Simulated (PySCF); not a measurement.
The numbers below are computed, except where a source is named.
## SiGeH4NCl2

SiGeH4NCl2 is a small molecule (built as: Ge site whose three back bonds go to NHSiH3, Cl, Cl), neutral, doublet. The structure, one conformer, was relaxed in the gas phase by PBE0-D3(BJ)/def2-SVP. No frequency run checks that it is a minimum.

SMILES: [SiH3][NH][Ge]([Cl])[Cl]

Coordinates in Å:
```
Ge1     1.821    0.025   -0.157
N2      0.085   -0.360   -0.547
Si3    -1.352    0.481    0.006
Cl4     2.924   -1.822   -0.507
Cl5     1.859    0.564    1.957
H6     -0.017   -1.105   -1.233
H7     -0.921    1.799    0.551
H8     -2.073   -0.283    1.068
H9     -2.282    0.681   -1.146
```

EPR values by unrestricted B3LYP, IGLO-III on Cl N Si, def2-TZVP-core on Ge, pcH-1 on H (-core: s and p functions uncontracted, three tight s functions added).

(1) Predict g and the largest hyperfine couplings. Where does the spin sit?

(2) How do the isotropic couplings move with BHandHLYP?

Answers

(1) g = 2.0033, 2.0039, 2.0063. The spin sits on Ge1 (57 %, bonded to 2 Cl + 1 N) by Mulliken populations.
```
atom  isotope  isotropic (MHz)  dipolar, principal values (MHz)
 Ge1     73Ge           -487.2                -37.6, 18.6, 18.9
 Cl5     35Cl             35.9               -30.6, -29.9, 60.5
 Cl4     35Cl             32.9               -28.6, -27.9, 56.5
  N2      14N             32.7                 -8.3, -8.2, 16.5
  H8       1H             17.1                  -1.1, -0.8, 1.8
  H6       1H             -6.7                -10.4, -2.1, 12.5
```

(2) Ge1 -487.2 to -510.0 MHz, Cl5 35.9 to 37.6 MHz, Cl4 32.9 to 34.9 MHz, N2 32.7 to 34.4 MHz.

Hyperfine couplings lack scalar relativity, which matters from Cu on.

The 2 runs behind this took 9.6 min in all, one thread each of Arm Neoverse V1 on a shared host, launched as `OMP_NUM_THREADS=1 python cluster_run.py task.json out`.
